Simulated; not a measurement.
System: KOH, charge 0, singlet. KOH (SMILES [OH][K]).
B3LYP-D3(BJ)/def2-TZVP minimum from the program:
```
O
H 1 0.9574
K 1 2.2222 2 180.00
```

Quantity: atomisation energy (electronic, to ground-state atoms), in kcal/mol. Open shells are spin-unrestricted; no spin-orbit coupling. Correlated methods leave the cores frozen (noble-gas shells, and filled d and f shells in the p block). No relativity. CBS(X,Y): correlation extrapolated as X^-3, Hartree-Fock from the larger set. A bracket is a step between two methods taken in the basis named. For partners of very few electrons the exact lower level stands in for a higher one.

CCSD(T)/CBS(def2-TZVPP,def2-QZVPP) + [CCSDT(Q) - CCSD(T)]/def2-QZVPP + [CCSDTQ - CCSDT(Q)]/def2-SVP gives 191.6 kcal/mol.

### Question
What does PBE/def2-TZVPD give here, and how do the other levels compare?

### Answer
PBE gives 190.7 kcal/mol, 0.9 kcal/mol below it. Differences of the others: PBE0/def2-TZVPD -10.3; CCSD(T)/CBS(def2-TZVPP,def2-QZVPP) 0.0 kcal/mol.
